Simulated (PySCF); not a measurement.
Unrelated species, one level of theory. The calculation used TDDFT CAM-B3LYP/def2-SVPD, vertical, gas phase, core orbitals frozen in the response in PySCF. Geometries: GFN2-xTB; one conformer of each isolated species. Triplets are in the Tamm–Dancoff approximation.

Question: Rank by computed LUMO energy, highest first.
A. `[SiH3]/C(C#CC#C)=C/C#N`
B. `C#C/C=C(\C#C)[SiH2]C#N`
C. `[SiH2](O[SiH2]C[SiH3])[SiH2]F`
D. `[SiH2](Cl)/C=C\C`

Answer: D (0.27 eV), C (-0.15 eV), B (-1.26 eV), A (-1.77 eV).

| SMILES | LUMO (eV) | α (au) | gap (eV) | f (S1) | HOMO (eV) | S1 mainly |
| --- | --- | --- | --- | --- | --- | --- |
| C/C=C\[SiH2]Cl | 0.27 | 75.7 | 9.37 | 0.038 | -9.10 | H-1→L (76%) |
| F[SiH2][SiH2]O[SiH2]C[SiH3] | -0.15 | 118.5 | 9.31 | 0.032 | -9.46 | H→L (89%) |
| C#C/C=C(\C#C)[SiH2]C#N | -1.26 | 112.9 | 7.23 | 0.367 | -8.49 | H→L (93%) |
| C#CC#C/C([SiH3])=C\C#N | -1.77 | 127.4 | 6.73 | 0.000 | -8.50 | H-1→L (93%) |

H and L stand for HOMO and LUMO.

Run times: 4 timed runs behind this (TDDFT CAM-B3LYP/def2-SVPD; inputs of 12 to 18 atoms) took 33 s to 2.4 min of wall time each, on one thread of various Arm Neoverse and Intel Xeon processors. The hosts were shared with other jobs.
